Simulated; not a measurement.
Db4+, configuration [Hg] 5f14 6p5 6d1 6f1 (not the ground configuration).

Calculated with a radial shooting solver on a logarithmic mesh with Libxc functionals: scalar-relativistic Kohn-Sham, r2SCAN, spin-polarised, spherical densities, finite nucleus; open shells are filled with parallel spins first (spin-orbit coupling, left out, can overturn this in heavy ions); meta-GGA in the generalised Kohn-Sham scheme; Fermi nuclear charge, rms radius 5.96 fm (estimated from 0.836 A^(1/3) + 0.57 fm).

Energy parts (eV):
| part | energy |
|---|---|
| total | -1073432.52 |
| kinetic | 1351210.79 |
| electron-nucleus | -2793927.96 |
| Hartree | 385655.68 |
| exchange-correlation | -16371.03 |

Orbitals (lengths in bohr, moments of r in powers of bohr; r(max) is where P^2 peaks; r(90%) holds 90 % of the orbital's charge):
orbital  occ.  eigenvalue (eV)    r(max)  r(90%)   <1/r>
1s up       1        -161844.2  0.006211  0.0208   159.7
1s down     1        -161844.1  0.006211  0.0208   159.7
2s up       1        -32022.19   0.03878  0.0730   37.75
2s down     1        -32022.12   0.03878  0.0730   37.75
2p up       3        -25104.35   0.03475  0.0743   28.73
2p down     3        -25104.25   0.03475  0.0743   28.73
3s up       1        -8470.289    0.1111   0.177   13.68
3s down     1        -8470.254    0.1111   0.177   13.68
3p up       3        -6599.654    0.1175   0.192   11.21
3p down     3        -6599.614    0.1175   0.192   11.21
3d up       5        -5299.496   0.09694   0.181   10.19
3d down     5        -5299.430   0.09694   0.181   10.19
4s up       1        -2366.966    0.2463   0.367   5.989
4s down     1        -2366.864    0.2463   0.367   5.989
4p up       3        -1758.352    0.2700   0.408   5.047
4p down     3        -1758.264    0.2700   0.408   5.047
4d up       5        -1260.428    0.2725   0.431   4.535
4d down     5        -1260.322    0.2725   0.431   4.535
4f up       7        -774.2719    0.2319   0.428   4.185
4f down     7        -774.1645    0.2319   0.428   4.186
5s up       1        -604.8844    0.4975   0.728   2.786
5s down     1        -604.5639    0.4975   0.728   2.785
5p up       3        -408.1182    0.5610   0.837   2.337
5p down     3        -407.8841    0.5611   0.837   2.336
5d up       5        -232.8912    0.6209   0.977   1.979
5d down     5        -232.6566    0.6210   0.976   1.980
5f up       7         -71.9164    0.7200    1.37   1.479
5f down     7         -71.2728    0.7189    1.35   1.489
6s up       1        -133.3070     1.024    1.56   1.213
6s down     1        -131.8172     1.020    1.55   1.223
6p up       3         -84.4777     1.237    1.94  0.9507
6p down     2         -82.2709     1.230    1.93  0.9581
6d up       1         -43.6972     1.616    2.72  0.6795
6d down     0         -41.1482     1.610    2.71  0.6828
6f up       1         -19.0361     3.074    5.03  0.3527
7s up       0         -41.2654     2.285    3.44  0.5243
7s down     0         -38.7726     2.271    3.43  0.5257
7p up       0         -29.9851     2.886    4.30  0.4094

The highest occupied level is 6f up at -19.036 eV. The configuration is held as typed, so some empty levels lie below it. Summed over all electrons, <r^2> = 54.61 bohr^2, which gives a Langevin (diamagnetic) susceptibility term of -43.2 x 10^-6 cm^3/mol. The electron density at the nucleus is 2.136e+07 e/bohr^3 (large components only).

Timing: the run behind this took 0.36 s of wall time on one thread (processor not recorded).
